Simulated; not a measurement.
A set of 12 reactions (ligand exchange), with CCSD(T)/CBS values in kJ/mol:

| reaction | ΔE |
| --- | --- |
| `B[N](C)[ZnH]` + `FC1N[SiH2]1` → `BN1[SiH2]C1F` + `C[NH][ZnH]` | 31.2 |
| `[CH3][AlH][CH2][GeH3]` + `CO[SiH](O)F` → `CO[SiH](F)[O][GeH3]` + `[CH3][AlH][CH3]` | -39.3 |
| `C[Si](F)([SiH3])S` + `OCS` → `OCS[SiH3]` + `C[SiH](F)S` | -64.6 |
| `[SiH3]BCl` + `[OH][AlH][CH2]F` → `F[CH2][AlH][O][SiH3]` + `BCl` | -125.2 |
| `PBS` + `N[SiH3]` → `[SiH3]NBS` + PH₃ | -92.5 |
| `ClBCCl` + `OC(F)(F)F` → `FC(F)(F)OBCl` + `CCl` | -114.3 |
| `[CH3][AlH][O][SiH2]C` + `O[SiH3]` → `C[SiH2]O[SiH3]` + `[CH3][AlH][OH]` | 1.4 |
| `OC(S)S[SiH3]` + `[OH][In]([SH])[O][SiH3]` → `[SiH3][O][In]([SH])[O][SiH3]` + `OC(S)S` | -42.1 |
| `C[O][InH][Cl]` + H–F → `[F][InH][Cl]` + CH₃OH | -24.7 |
| `F/C=[CH]/[AlH2]` + `C/N=C/[SeH]` → `C/N=C\[Se][AlH2]` + `C=CF` | -100.6 |
| `[SiH3][O][SnH3]` + NH₃ → `[NH2][SnH3]` + `O[SiH3]` | 48.4 |
| `C#C[SiH2]B(C)F` + `O[SiH3]` → `CB(F)O[SiH3]` + `C#C[SiH3]` | -172.6 |

Computed with an electronic-structure code on PBE0-D4/def2-TZVP structures; ΔE is electronic, products minus reactants. CCSD(T)/CBS adds triple-zeta CCSD(T) − MP2 to the extrapolated MP2 energy (def2 sets, frozen cores). This one scheme is used for every species. Double bonds are as drawn, so ΔE can hold a change between cis and trans. DFT in def2-TZVPP. B3LYP here is the variant with VWN-RPA as its local correlation; programs differ in this. Elements past krypton have def2 core potentials. For Ge, In, Se, Sn outer-core shells are correlated without core-valence functions, which leaves a few kJ/mol of doubt a bond. Scalar relativity is left out up to krypton. Each species was taken in one conformer, which may not be the lowest.

Task: Give the mean, mean absolute and largest difference (level minus CCSD(T)/CBS, kJ/mol) for: PBE-D4, r2SCAN-D4, ωB97M-V, PBE, r2SCAN, B3LYP, HF/def2-TZVPP, MP2/def2-TZVPP, CCSD(T)/def2-TZVPP, HF/def2-QZVPP, MP2/def2-QZVPP, SCS-MP2/def2-QZVPP, HF/CBS(def2), MP2/CBS(def2). (Best estimate.)

Result: Computed: 
```csv
level,mean,mean absolute,largest
PBE-D4,6.8,9.0,24.6
r2SCAN-D4,0.6,3.1,-9.8
ωB97M-V,-1.8,3.3,-10.6
PBE,6.3,9.8,25.8
r2SCAN,0.5,3.4,-11.1
B3LYP,-2.5,5.0,-16.4
HF/def2-TZVPP,-12.5,15.5,-28.4
MP2/def2-TZVPP,-1.6,3.2,-8.3
CCSD(T)/def2-TZVPP,-0.7,2.2,5.4
HF/def2-QZVPP,-13.1,16.7,-30.8
MP2/def2-QZVPP,-1.4,2.5,-8.6
SCS-MP2/def2-QZVPP,-3.6,4.6,-12.6
HF/CBS(def2),-13.2,16.8,-31.2
MP2/CBS(def2),-0.9,2.9,-8.5
```

The largest T1 diagnostic in the set is 0.016, for `PBS` (customary mark 0.02).

CCSD(T)/CBS is a level of theory with its own doubt, and the functionals carry their triple-zeta basis error, so these figures describe this set and don't rank the functionals.

Wall times of runs on species here (2 to 14 atoms): PBE-D4/def2-TZVPP single point (46 runs), 0.2 to 8.5 s each on 2 to 4 threads, plus one NVIDIA H100 GPU for 2 of the runs; B97M-V/def2-TZVPP single point (34 runs), 0.45 to 16 s each on 2 to 4 threads, plus one NVIDIA H100 GPU for one of the runs; MP2/def2-QZVPP single point (35 runs), 3.3 to 34 s each on 2 to 4 threads, plus one NVIDIA H100 GPU for 3 of the runs; PBE0-D4/def2-TZVP vibrational analysis (34 runs), 1.2 s to 6.1 min each on 2 to 4 threads, plus one NVIDIA H100 GPU for one of the runs. They ran on various AMD EPYC, Arm Neoverse and Intel Xeon processors (where recorded). Some hosts and some GPUs were shared, and the program was a development build.
